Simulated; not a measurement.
Results of a calculation; reference values are marked as such.
Rb II, configuration [Ar] 3d9 4s2 4p6 5p1 (not the ground configuration).

Code: a radial shooting solver on a logarithmic mesh with Libxc functionals. Model: scalar-relativistic Kohn-Sham, PBEsol, spin-polarised, spherical densities, finite nucleus; open shells are filled with parallel spins first (spin-orbit coupling, left out, can overturn this in heavy ions); Fermi nuclear charge, rms radius 4.2036 fm.

Energy parts (hartree):
total: -2974.92542
kinetic: 3046.72435
electron-nucleus: -7139.28598
Hartree: 1215.21784
exchange-correlation: -97.58164

Orbitals (lengths in bohr, moments of r in powers of bohr; <r^-3> diverges for s and p1/2; r(90%) holds 90 % of the orbital's charge):
orbital,occ.,eigenvalue (hartree),<r^-3>,<r^2>,r(90%)
1s up,1,-553.2623,-,0.002190,0.0721
1s down,1,-553.2613,-,0.002190,0.0721
2s up,1,-75.02447,-,0.03733,0.275
2s down,1,-74.97826,-,0.03731,0.275
2p up,3,-66.66070,1641,0.02945,0.253
2p down,3,-66.62560,1643,0.02943,0.253
3s up,1,-12.01165,-,0.2944,0.751
3s down,1,-11.94749,-,0.2949,0.752
3p up,3,-9.32564,255.8,0.3068,0.778
3p down,3,-9.26165,254.9,0.3076,0.779
3d up,5,-4.89917,32.33,0.3174,0.826
3d down,4,-4.83082,32.19,0.3196,0.829
4s up,1,-1.74184,-,2.160,2.02
4s down,1,-1.73048,-,2.170,2.02
4p up,3,-1.10152,29.92,2.861,2.36
4p down,3,-1.09252,29.67,2.871,2.36
5p up,1,-0.23073,2.778,25.99,6.93

The highest occupied level is 5p up at -6.278 eV. The electron density at the nucleus is 5.572e+04 e/bohr^3 (large components only). Summed over all electrons, <r^2> = 53.07 bohr^2, which gives a Langevin (diamagnetic) susceptibility term of -42 x 10^-6 cm^3/mol. Spin moment in Bohr magnetons: 2. The spin density at the nucleus is -0.204 e/bohr^3 (1s -0.108, 2s -1.926, 3s 1.250, 4s 0.579). The density falls to 0.001 e/bohr^3 at r = 4.69 bohr.

Time and hardware: the calculation behind this took 0.24 s of wall time on one thread (processor not recorded).
